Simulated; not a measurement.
Effect of the nuclear size on the californium ion Cf+, [Rn] 5f10 7s1. Calculated with a radial shooting solver on a logarithmic mesh with Libxc functionals: Dirac Kohn-Sham, BLYP, spin-unpolarised, spherical densities, finite nucleus; open shells fill j = l - 1/2 first; Fermi nuclear charge, rms radius 5.84 fm. The rms radius is varied about that value; shifts are against it.

rms radius (fm),total energy shift (eV),density at nucleus (e/bohr^3),1s1/2 shift (meV),2s1/2 shift (meV),5p1/2 shift (meV),6s1/2 shift (meV),6p1/2 shift (meV),7s1/2 shift (meV),7p1/2 (empty) shift (meV)
5.2066,-134,1.109e+07,-51000,-9180,-13.1,-31.4,-1.17,-2.77,0.331
5.4228,-89.4,1.08e+07,-33900,-6110,-8.72,-20.8,-0.780,-1.84,0.220
5.8435,0,1.028e+07,0.000,0.000,0.000,0.000,0.000,0.000,0.000
6.4045,123,9.676e+06,46500,8380,12.0,28.6,1.08,2.52,-0.301
6.5097,146,9.572e+06,55400,9970,14.3,34.0,1.29,3.01,-0.358

Slopes of the eigenvalues against <r^2> in GHz/fm^2, as finite differences over the two radii next to the reference (eigenvalue slopes, not the field-shift constants of lines): 1s1/2 1670000, 2s1/2 302000, 5p1/2 432, 6s1/2 1030, 6p1/2 38.7, 7s1/2 90.9, 7p1/2 (empty) -10.8.

Timing: 5 timed runs behind this needed 0.16 to 0.17 s of wall time each (median 0.16 s), on one thread (processor not recorded).
